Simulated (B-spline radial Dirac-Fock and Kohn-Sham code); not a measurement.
Auger decay of the N5 hole in Rf²⁺

System: Rf²⁺, configuration 1s2 2s2 2p6 3s2 3p6 3d10 4s2 4p6 4d10 4f14 5s2 5p6 5d10 5f14 6s2 6p6 7s2 (predicted ground configuration).

Input of the calculation (task.json; shells as n, l, electrons):

```json
{"items": [{
  "Z": 104,
  "q": 2,
  "cfg": [[1, 0, 2], [2, 0, 2], [2, 1, 6], [3, 0, 2], [3, 1, 6], [3, 2, 10], [4, 0, 2], [4, 1, 6], [4, 2, 10], [4, 3, 14], [5, 0, 2], [5, 1, 6], [5, 2, 10], [5, 3, 14], [6, 0, 2], [6, 1, 6], [7, 0, 2]],
  "A": 267,
  "rrms": 5.9532,
  "do": ["binding", "quiet", "decay"],
  "holes": ["K", "L1", "L2", "L3", "M1", "M2", "M3", "M4", "M5", "N1", "N2", "N3", "N4", "N5", "N6", "N7"]
}]}
```

Command: `python xray_run.py task.json out`

Method: one-electron (LDA, Dirac) transition rates at Dirac-Fock energies. Computed with an atomic code on a B-spline grid. Kinetic energies are configuration averages from the vacuum level; the two-hole energies are estimated from single-hole states.

| transition | kinetic energy (eV) | width (meV) | share (%) |
| --- | --- | --- | --- |
| N5-N6O3 | 64.98 | 110 | 1.7 |
| N5-N7O3 | 87.75 | 877 | 13.8 |
| N5-O1O2 | 113.9 | 21.1 | 0.3 |
| N5-N6O4 | 203.3 | 60.5 | 0.9 |
| N5-N6O5 | 222.1 | 780 | 12.2 |
| N5-N7O4 | 225.6 | 910 | 14.3 |
| N5-O1O3 | 238.8 | 24.2 | 0.4 |
| N5-N7O5 | 244.9 | 1540 | 24.1 |
| N5-O2O3 | 329.8 | 26.0 | 0.4 |
| N5-N7P1 | 343.2 | 195 | 3.1 |
| N5-N7P2 | 376.1 | 175 | 2.7 |
| N5-O1O5 | 392.8 | 99.1 | 1.6 |
| N5-N7P3 | 399.7 | 126 | 2.0 |
| N5-N7O6 | 403.5 | 116 | 1.8 |
| N5-N7O7 | 407.0 | 176 | 2.8 |
| N5-N7Q1 | 435.8 | 31.4 | 0.5 |
| N5-O2O5 | 485.3 | 97.8 | 1.5 |
| N5-O1O6 | 550.2 | 29.9 | 0.5 |
| N5-O1O7 | 553.3 | 46.4 | 0.7 |
| N5-O3O5 | 612.1 | 123 | 1.9 |
| N5-O4O5 | 747.4 | 128 | 2.0 |
| N5-O5O5 | 766.4 | 141 | 2.2 |
| N5-O5O6 | 923.4 | 120 | 1.9 |
| N5-O5O7 | 927.7 | 143 | 2.2 |

Coster-Kronig rates are the weakest part of this model and often come out 1.5 to 2.5 times too large. The listed channels hold 96 % of the non-radiative rate. Summed by principal shells, of 6.38 eV in all: NNO 72.2 %, NOO 17.6 %, NNP 8.4 %, NOP 1.2 %, NNQ 0.5 %.
